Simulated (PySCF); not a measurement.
# Spin–spin coupling constants

Geometry:
```
atom   x (Å)   y (Å)   z (Å)
 Ge1  -0.003   0.000  -1.088
  N2  -0.016   0.021   0.725
  C3   0.003   0.004   1.919
  O4   0.018  -0.009   3.090
  H5   1.463  -0.002  -1.541
  H6  -0.735   1.261  -1.566
  H7  -0.730  -1.274  -1.540
```

Method: PBE/pcJ-1 (pcSseg-1 on Ge)//PBE0-D3(BJ)/def2-SVP, PySCF; isolated molecule, single conformer, non-relativistic. Couplings are averaged over pairs made equivalent by symmetry, fast rotation or ring inversion, so a value needn't be that of the named pair in this geometry, while other rotamers aren't included; one pair stands for each set, and the list holds those of at least 0.8 Hz over up to four bonds.

Isotopes: ¹⁵N, ¹³C, ¹⁷O, ¹H. Couplings to quadrupolar nuclei such as 17O and 33S are rarely resolved in practice.

```
  pair  bonds  J (Hz)
N2, C3      1   -59.8
C3, O4      1       ?
N2, O4      2     0.9
N2, H5      2    -5.7
H5, H6      2    16.7
C3, H5      3       ?
```

**Question.** Estimate the withheld couplings, with signs.

**Answer.** 
- ¹J(C3,O4) = 22.3 Hz (bond length 1.171 Å)
- ³J(C3,H5) = 2.0 Hz

Relativistic effects of the heavier atoms present are left out.

Cost: the PBE/pcJ-1 Ge:pcSseg-1 indirect spin-spin coupling run behind this (7 atoms in its input) took 12 s on one thread (processor not recorded).
